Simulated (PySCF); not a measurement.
PySCF input (BP86/def2-TZVPD):

```python
from pyscf import gto, scf, dft

mol = gto.M(
    atom='''
    C     0.05376432   -0.05495473    0.69375621
    F     0.56897243    0.96305033   -0.20189947
    F    -0.60481531   -0.92641384   -0.26060467
    ''',
    basis='def2-tzvpd',
    charge=-1,
    spin=1,
    verbose=4,
)

mf = dft.UKS(mol, xc='bp86').density_fit(auxbasis='def2-universal-jkfit')
mf.grids.level = 3
mf.conv_tol = 1e-9
mf.max_cycle = 100
mf.max_memory = 1500
mf.kernel()
if not mf.converged:
    mf = mf.newton()
    mf.kernel(mf.make_rdm1())
for _ in range(2):
    mo, _, stable, _ = mf.stability(return_status=True)
    if stable:
        break
    mf.kernel(mf.make_rdm1(mo, mf.mo_occ))
mf.analyze()
```

End of the output:

```
Extra cycle  E= -237.821501708696  delta_E= 8.4e-10  |g|= 5.64e-05  |ddm|= 3.48e-05
converged SCF energy = -237.821501708696  <S^2> = 0.75482916  2S+1 = 2.0048233
uhf_internal: lowest eigs of H = [0.11786897 0.16751317 0.19651186]
<class 'pyscf.df.df_jk.DFUKS'> wavefunction is stable in the internal stability analysis
**** SCF Summaries ****
Total Energy =                        -237.821501708695706
Nuclear Repulsion Energy =              58.663898733324892
One-electron Energy =                 -453.046466612023494
Two-electron Energy =                  156.561066170002903
Two-electron Coulomb Energy =          182.998821403628199
DFT Exchange-Correlation Energy =      -26.437755233625303
**** MO energy ****
                             alpha | beta                alpha | beta
MO #1   energy= -24.037089456455   | -24.0346606409292  occ= 1 | 1
MO #2   energy= -24.0370622408484  | -24.0346334909375  occ= 1 | 1
MO #3   energy= -9.74729015769336  | -9.73456556813504  occ= 1 | 1
MO #4   energy= -0.869955478155145 | -0.864215075846872 occ= 1 | 1
MO #5   energy= -0.825445609627607 | -0.821194721995894 occ= 1 | 1
MO #6   energy= -0.327674576615184 | -0.310577087237995 occ= 1 | 1
MO #7   energy= -0.212141008458406 | -0.207968202107502 occ= 1 | 1
MO #8   energy= -0.168128634339125 | -0.158082787556735 occ= 1 | 1
MO #9   energy= -0.161745869540209 | -0.149881003841122 occ= 1 | 1
MO #10  energy= -0.117358052818626 | -0.107639554197395 occ= 1 | 1
MO #11  energy= -0.094376172150881 | -0.0928047008568715 occ= 1 | 1
MO #12  energy= -0.00988783155637307 | 0.0103839697968695 occ= 1 | 1
MO #13  energy= 0.113705033058746  | 0.179605474325284  occ= 1 | 0
MO #14  energy= 0.177929124243536  | 0.183784989197305  occ= 0 | 0
MO #15  energy= 0.200021950597456  | 0.200712495414176  occ= 0 | 0
MO #16  energy= 0.219946108727678  | 0.223982837568855  occ= 0 | 0
MO #17  energy= 0.236590325634143  | 0.245376161429128  occ= 0 | 0
MO #18  energy= 0.263912758868471  | 0.264916761752424  occ= 0 | 0
MO #19  energy= 0.271876830962551  | 0.274218681812897  occ= 0 | 0
MO #20  energy= 0.283054351194926  | 0.283006517504951  occ= 0 | 0
MO #21  energy= 0.304506797114282  | 0.318589578682487  occ= 0 | 0
MO #22  energy= 0.315797161587768  | 0.323233767055085  occ= 0 | 0
MO #23  energy= 0.386665885056882  | 0.404788955267115  occ= 0 | 0
MO #24  energy= 0.404694061524432  | 0.422068458355433  occ= 0 | 0
MO #25  energy= 0.427676082614404  | 0.43313459239601   occ= 0 | 0
MO #26  energy= 0.448273277924757  | 0.453538556325511  occ= 0 | 0
MO #27  energy= 0.46019982411241   | 0.473277296446378  occ= 0 | 0
MO #28  energy= 0.479256469121689  | 0.478538485054265  occ= 0 | 0
MO #29  energy= 0.485683794117896  | 0.488276149995641  occ= 0 | 0
MO #30  energy= 0.525476321232969  | 0.55804574533477   occ= 0 | 0
MO #31  energy= 0.550174259357519  | 0.559808041774537  occ= 0 | 0
MO #32  energy= 0.596509485246071  | 0.602549077599837  occ= 0 | 0
MO #33  energy= 0.601530028549827  | 0.609788042782416  occ= 0 | 0
MO #34  energy= 0.667019880945592  | 0.668030653348055  occ= 0 | 0
MO #35  energy= 0.717013004198526  | 0.718936335255651  occ= 0 | 0
MO #36  energy= 0.720818092258493  | 0.720646659799137  occ= 0 | 0
MO #37  energy= 0.769577933322365  | 0.776885545826294  occ= 0 | 0
MO #38  energy= 0.77349401990941   | 0.777126388872124  occ= 0 | 0
MO #39  energy= 0.783903596713356  | 0.786414029151613  occ= 0 | 0
MO #40  energy= 0.806992094741559  | 0.806952010872101  occ= 0 | 0
MO #41  energy= 0.844138810485962  | 0.845256320821974  occ= 0 | 0
MO #42  energy= 0.908576865686179  | 0.91468786039873   occ= 0 | 0
MO #43  energy= 0.913207633002169  | 0.920819086592653  occ= 0 | 0
MO #44  energy= 0.995550521337851  | 1.01197176786636   occ= 0 | 0
MO #45  energy= 1.00531727576241   | 1.01952973257894   occ= 0 | 0
MO #46  energy= 1.03267472005103   | 1.03412564107759   occ= 0 | 0
MO #47  energy= 1.14937821445136   | 1.16856332866518   occ= 0 | 0
MO #48  energy= 1.18049652366544   | 1.18199545336308   occ= 0 | 0
MO #49  energy= 1.19888641452863   | 1.2258772039394    occ= 0 | 0
MO #50  energy= 1.20291759108701   | 1.22872975818259   occ= 0 | 0
MO #51  energy= 1.27659899228267   | 1.27894314558936   occ= 0 | 0
MO #52  energy= 1.2822753376421    | 1.30457337399162   occ= 0 | 0
MO #53  energy= 1.31090588984785   | 1.31522640571374   occ= 0 | 0
MO #54  energy= 1.34530137459147   | 1.34816272384229   occ= 0 | 0
MO #55  energy= 1.3888762849807    | 1.39146916917013   occ= 0 | 0
MO #56  energy= 1.51158117566016   | 1.51313521549888   occ= 0 | 0
MO #57  energy= 1.7190245530737    | 1.74150402562717   occ= 0 | 0
MO #58  energy= 1.72047921085794   | 1.79016249560038   occ= 0 | 0
MO #59  energy= 2.23881180807344   | 2.24339901790878   occ= 0 | 0
MO #60  energy= 2.25794851762597   | 2.27347825597074   occ= 0 | 0
MO #61  energy= 2.29341491446448   | 2.30310226801954   occ= 0 | 0
MO #62  energy= 2.31728360908893   | 2.32772016037247   occ= 0 | 0
MO #63  energy= 2.32544711734371   | 2.33264621113388   occ= 0 | 0
MO #64  energy= 2.40796444521982   | 2.41626967829755   occ= 0 | 0
MO #65  energy= 2.41401224586965   | 2.42915585097754   occ= 0 | 0
MO #66  energy= 2.42455771589217   | 2.43652475970299   occ= 0 | 0
MO #67  energy= 2.44374028281306   | 2.44858163846187   occ= 0 | 0
MO #68  energy= 2.54359441462718   | 2.55659939408667   occ= 0 | 0
MO #69  energy= 2.75393835474359   | 2.78056054233065   occ= 0 | 0
MO #70  energy= 2.80726782520193   | 2.8456249904302    occ= 0 | 0
MO #71  energy= 2.97550784604624   | 3.01203754286318   occ= 0 | 0
MO #72  energy= 3.13479059544645   | 3.15478140946477   occ= 0 | 0
MO #73  energy= 3.16910311827414   | 3.20765896220413   occ= 0 | 0
MO #74  energy= 3.17465853645359   | 3.20803808733995   occ= 0 | 0
MO #75  energy= 3.2587966091407    | 3.29326001153241   occ= 0 | 0
MO #76  energy= 3.28560237694926   | 3.30188728410392   occ= 0 | 0
MO #77  energy= 3.34303877149393   | 3.35496275386923   occ= 0 | 0
MO #78  energy= 3.37854220979239   | 3.43948081166619   occ= 0 | 0
MO #79  energy= 3.43059818089086   | 3.48437725328628   occ= 0 | 0
MO #80  energy= 3.46685400700845   | 3.49489271354498   occ= 0 | 0
MO #81  energy= 3.60085452956332   | 3.61191850766998   occ= 0 | 0
MO #82  energy= 3.6264467243607    | 3.63442313835833   occ= 0 | 0
MO #83  energy= 3.68485590757427   | 3.71105664574812   occ= 0 | 0
MO #84  energy= 3.78745017684815   | 3.81155801729857   occ= 0 | 0
MO #85  energy= 3.87223324180176   | 3.87487795233303   occ= 0 | 0
MO #86  energy= 3.92935873286086   | 3.93211631684714   occ= 0 | 0
MO #87  energy= 4.10923848888981   | 4.1127275487374    occ= 0 | 0
MO #88  energy= 4.15384093564718   | 4.15741497869192   occ= 0 | 0
MO #89  energy= 5.18886274357031   | 5.199782238731     occ= 0 | 0
MO #90  energy= 5.28554907768648   | 5.29922409242663   occ= 0 | 0
MO #91  energy= 6.96755433707815   | 6.97113665569488   occ= 0 | 0
MO #92  energy= 6.97301613414081   | 6.97923134544004   occ= 0 | 0
MO #93  energy= 6.97327897605291   | 6.97933818290498   occ= 0 | 0
MO #94  energy= 6.97445141595078   | 6.98070327777237   occ= 0 | 0
MO #95  energy= 6.97584047967549   | 6.98163383269197   occ= 0 | 0
MO #96  energy= 7.023315366317     | 7.02693833601246   occ= 0 | 0
MO #97  energy= 7.02642208630362   | 7.02945374531765   occ= 0 | 0
MO #98  energy= 7.07015083508244   | 7.0746634827374    occ= 0 | 0
MO #99  energy= 7.2251174076139    | 7.22813752843201   occ= 0 | 0
MO #100 energy= 7.24097903649957   | 7.24784027355434   occ= 0 | 0
MO #101 energy= 7.2701598713595    | 7.27236402201811   occ= 0 | 0
MO #102 energy= 7.31883333447947   | 7.3262273684106    occ= 0 | 0
MO #103 energy= 7.44137541542634   | 7.4435382214675    occ= 0 | 0
MO #104 energy= 7.48643134197185   | 7.48851873903652   occ= 0 | 0
[...]
```
